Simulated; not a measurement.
**Ligand exchange: C4H8 + GaH2Cl → C3H5Cl + GaH2(CH3)**

Species: C4H8 (trans-2-butene) `C/C=C/C`, singlet; GaH2Cl `[Cl][GaH2]`, singlet; C3H5Cl `C/C=C/Cl`, singlet; GaH2(CH3), singlet. The partners trade CH3 for Cl: C–CH3 and Ga–Cl bonds give way to C–Cl and Ga–CH3.

Shapes, held fixed at every level: PBE0-D4/def2-TZVP. Programs: an electronic-structure code. Electronic energies: no zero-point or thermal term.

```json
{"level": "SPW92/def2-TZVPP", "kind": "LDA", "ΔE (kJ/mol)": "+154.0", "less CCSD(T)/def2-TZVPP": "-9.3", "core time (sum over the molecules)": "12 s"}
{"level": "PBE-D4/def2-TZVPP", "kind": "GGA", "ΔE (kJ/mol)": "+154.5", "less CCSD(T)/def2-TZVPP": "-8.8", "core time (sum over the molecules)": "20 s"}
{"level": "r2SCAN-D4/def2-TZVPP", "kind": "meta-GGA", "ΔE (kJ/mol)": "+163.5", "less CCSD(T)/def2-TZVPP": "+0.2", "core time (sum over the molecules)": "35 s"}
{"level": "BHLYP-D4/def2-TZVPP", "kind": "global hybrid", "ΔE (kJ/mol)": "+174.1", "less CCSD(T)/def2-TZVPP": "+10.8", "core time (sum over the molecules)": "22 s"}
{"level": "r2SCAN0-D4/def2-TZVPP", "kind": "global hybrid", "ΔE (kJ/mol)": "+168.5", "less CCSD(T)/def2-TZVPP": "+5.2", "core time (sum over the molecules)": "36 s"}
{"level": "MP2/def2-SVP", "kind": "perturbation theory", "ΔE (kJ/mol)": "+180.5", "less CCSD(T)/def2-TZVPP": "+17.2", "core time (sum over the molecules)": "–"}
{"level": "CCSD/def2-SVP", "kind": "coupled cluster or CI", "ΔE (kJ/mol)": "+183.1", "less CCSD(T)/def2-TZVPP": "+19.8", "core time (sum over the molecules)": "–"}
{"level": "CCSD(T)/def2-TZVPP", "kind": "coupled cluster or CI", "ΔE (kJ/mol)": "+163.3", "less CCSD(T)/def2-TZVPP": "0.0", "core time (sum over the molecules)": "7.4 min"}
```

The highest level, CCSD(T)/def2-TZVPP, gives ΔE = +163.3 kJ/mol; the levels span +154.0 to +183.1. The column of differences is taken from that level and isn't an error. No measured value is set beside it here. Relativity is left out for Ga unless named. Correlated rows may include outer-core shells of Ga, which these sets cover unevenly. Core time is wall time times threads, on shared x86 and Arm servers, and rough.

Run times: 31 timed runs behind this (inputs of 4 to 12 atoms) took 0.3 to 91 s of wall time each (median 2 s), on 2 to 4 threads of various Arm Neoverse and Intel Xeon processors (where recorded). Among them: PBE-D4/def2-TZVPP single point (4 runs), 0.5 to 2 s each on 2 to 4 threads; BHLYP-D4/def2-TZVPP single point (4 runs), 0.6 to 2.2 s each on 2 to 4 threads; r2SCAN-D4/def2-TZVPP single point (4 runs), 1.2 to 3.2 s each on 2 to 4 threads; PBE0-D4/def2-TZVP vibrational analysis (3 runs), 6 to 91 s each on 4 threads. The times give a sense of scale, and aren't a controlled comparison. Some hosts were shared, and the program was a development build.
